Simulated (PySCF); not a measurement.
Isomers of C7H13P, from PBE0-D3(BJ)/def2-SVP geometry optimisation, gas phase (PySCF 2.14.0). One conformer each, no zero-point energy, no frequencies.

**Question.** Which is lowest in electronic energy at this level?
A. `[CH2:1]=[P@@:2]1([CH2:3][CH2:4][CH3:5])[CH:6]=[C:7]1[CH3:8]` with C1–P2–C3–C4 115°, P2–C3–C4–C5 -64°: A = 2734, B = 1109, C = 963.0 MHz, dipole 2.55 D
B. `[CH3:1][C:2]#[C:3][P:4]([CH3:5])[CH:6]([CH3:7])[CH3:8]` with C3–P4–C6–C7 171°: A = 2574, B = 962.1, C = 760.8 MHz, dipole 1.56 D
C. `[CH2:1]=[C:2]([CH3:3])[P:4]([CH3:5])[CH:6]1[CH2:7][CH2:8]1` with C1–C2–P4–C5 -19°, C2–P4–C6–C7 -96°: A = 2477, B = 1327, C = 955.0 MHz, dipole 1.15 D
D. `[CH2:1]=[CH:2][PH:3][CH:4]1[CH2:5][CH2:6][CH2:7][CH2:8]1` with C1–C2–P3–C4 113°, C2–P3–C4–C5 -172°, P3–C4–C5–C6 -164°, C4–C5–C6–C7 32°, C5–C6–C7–C8 -9°, C6–C7–C8–C4 -17°: A = 3904, B = 884.1, C = 802.5 MHz, dipole 1.32 D
E. `CC#CPC(C)(C)C`: A = 3079, B = 880.1, C = 814.4 MHz, dipole 1.59 D

**Answer.** D. That is `C=CPC1CCCC1`, 12.5 kcal/mol below the next.

```
            SMILES                                                mapped SMILES      E (Eh)  relative (kcal/mol)  relative (kJ/mol)  dipole (D)
       C=CPC1CCCC1     [CH2:1]=[CH:2][PH:3][CH:4]1[CH2:5][CH2:6][CH2:7][CH2:8]1  -615.14657                  0.0                0.0        1.32
   C=C(C)P(C)C1CC1   [CH2:1]=[C:2]([CH3:3])[P:4]([CH3:5])[CH:6]1[CH2:7][CH2:8]1  -615.12658                 12.5               52.5        1.15
     CC#CP(C)C(C)C       [CH3:1][C:2]#[C:3][P:4]([CH3:5])[CH:6]([CH3:7])[CH3:8]  -615.11787                 18.0               75.3        1.56
     CC#CPC(C)(C)C       [CH3:1][C:2]#[C:3][PH:4][C:5]([CH3:6])([CH3:7])[CH3:8]  -615.11373                 20.6               86.2        1.59
C=[P@@]1(CCC)C=C1C  [CH2:1]=[P@@:2]1([CH2:3][CH2:4][CH3:5])[CH:6]=[C:7]1[CH3:8]  -615.05374                 58.2              243.7        2.55
```

As drawn, the highest has a three-membered ring, which the lowest lacks.

Time and hardware: 5 timed runs behind this (PBE0-D3(BJ)/def2-SVP geometry optimisation; inputs of 21 atoms) took 85 s to 5.4 min of wall time each (median 98 s), on one thread of various AMD EPYC, Arm Neoverse and Intel Xeon processors. The hosts were shared, so the times are rough.
